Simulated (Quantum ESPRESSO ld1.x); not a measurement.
Problem. These are the eigenvalues of the occupied orbitals of an atom or ion with whole-number occupations (hartree). All-electron calculation, Dirac Kohn-Sham, PBEsol, spin-unpolarised, spherical densities, point nucleus. Program: ld1.x of Quantum ESPRESSO 7.5.

orbital  eigenvalue
1s1/2      -4036.20
2s1/2      -749.072
2p1/2      -721.743
2p3/2      -595.577
3s1/2      -189.025
3p1/2      -176.643
3p3/2      -147.746
3d3/2      -128.029
3d5/2      -122.101
4s1/2      -48.8327
4p1/2      -43.3013
4p3/2      -35.8487
4d3/2      -27.0060
4d5/2      -25.6280
4f5/2      -14.0260
4f7/2      -13.6746
5s1/2      -12.1186
5p1/2      -10.0106
5p3/2      -8.29116
5d3/2      -5.20310
5d5/2      -4.94714
6p1/2      -2.61991
6p3/2      -2.27111
7p1/2      -1.04215

Which element is it, and in what charge state? The configuration may be excited. Open shells, if any, fill j = l - 1/2 first.

Solution. Z = 90, thorium, charge +4: Th4+ in [Xe] 4f14 5d10 6p6 7p2. The list shows which subshells hold electrons but not how many an open one holds; the 1s level, -4036.2 hartree, gives Z - s = 89.8 by -(Z - s)^2/2, which with screening and relativity narrows Z to a few neighbours, and the depths of the outer levels then fix element, charge and occupations together.

Time and hardware: the calculation behind this took 0.95 s on one thread of Intel Xeon at 2.6 GHz. The host was shared with other jobs, which can slow a run.
